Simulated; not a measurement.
Cm XXXIV, configuration [Kr] 4d10 4f14 5s1 5p2 (not the ground configuration).

All-electron calculation, scalar-relativistic Kohn-Sham, LDA (Slater exchange, Perdew-Zunger correlation), spin-polarised, spherical densities, point nucleus; open shells are filled with parallel spins first (spin-orbit coupling, left out, can overturn this in heavy ions). Program: a radial shooting solver on a logarithmic mesh with Libxc functionals.

Energy parts (eV):
total: -835464.58
kinetic: 1005804.04
electron-nucleus: -2070420.08
Hartree: 241523.39
exchange-correlation: -12371.92

Orbitals (lengths in bohr, moments of r in powers of bohr; r(max) is where P^2 peaks):
orbital  occ.  eigenvalue (eV)      <r>       <r^4>      <r^2>    r(max)
1s up       1        -129920.6  0.01278   1.550e-07  0.0002311  0.007493
1s down     1        -129919.2  0.01278   1.550e-07  0.0002311  0.007493
2s up       1        -25519.60  0.05364  0.00002076   0.003432   0.04513
2s down     1        -25518.77  0.05364  0.00002076   0.003432   0.04513
2p up       3        -21037.24  0.05064  0.00001982   0.003147   0.03909
2p down     3        -21036.27  0.05064  0.00001982   0.003147   0.03909
3s up       1        -7264.389   0.1384   0.0007275    0.02196    0.1280
3s down     1        -7263.535   0.1384   0.0007275    0.02196    0.1281
3p up       3        -6032.656   0.1437   0.0008974    0.02396    0.1320
3p down     3        -6031.765   0.1436   0.0008973    0.02396    0.1320
3d up       5        -5042.796   0.1308   0.0006935    0.01999    0.1079
3d down     5        -5041.937   0.1308   0.0006934    0.01999    0.1080
4s up       1        -2597.198   0.2963     0.01392    0.09897    0.2833
4s down     1        -2595.782   0.2962     0.01388    0.09888    0.2834
4p up       3        -2190.964   0.3199     0.01940     0.1160    0.3046
4p down     3        -2189.305   0.3196     0.01931     0.1158    0.3045
4d up       5        -1811.261   0.3285     0.02309     0.1238    0.3060
4d down     5        -1809.355   0.3281     0.02290     0.1234    0.3059
4f up       7        -1421.073   0.3157     0.02220     0.1151    0.2610
4f down     7        -1419.151   0.3150     0.02190     0.1144    0.2608
5s up       1        -1250.196   0.5658      0.1715     0.3564    0.5601
5s down     0        -1241.699   0.5644      0.1703     0.3549    0.5585
5p up       2        -1099.579   0.6136      0.2396     0.4204    0.6101
5p down     0        -1090.364   0.6128      0.2391     0.4196    0.6086
5d up       0        -946.5192   0.6549      0.3198     0.4821    0.6514
5d down     0        -937.2227   0.6550      0.3211     0.4825    0.6500
5f up       0        -791.6967   0.6906      0.4156     0.5412    0.6823
5f down     0        -782.7442   0.6919      0.4205     0.5435    0.6811
6s up       0        -741.7685   0.9260       1.200     0.9537    0.9614
6s down     0        -736.1365   0.9311       1.224     0.9636    0.9642
6p up       0        -669.2456   0.9963       1.621      1.107     1.040
6p down     0        -664.6078    1.002       1.655      1.119     1.044

The highest occupied level is 5p up at -1099.6 eV. The configuration is held as typed, so some empty levels lie below it. Summed over all electrons, <r^2> = 5.347 bohr^2, which gives a Langevin (diamagnetic) susceptibility term of -4.23 x 10^-6 cm^3/mol. The density falls to 0.001 e/bohr^3 at r = 1.31 bohr. Spin moment in Bohr magnetons: 3.

Cost: the run behind this took 0.3 s on one thread (processor not recorded).
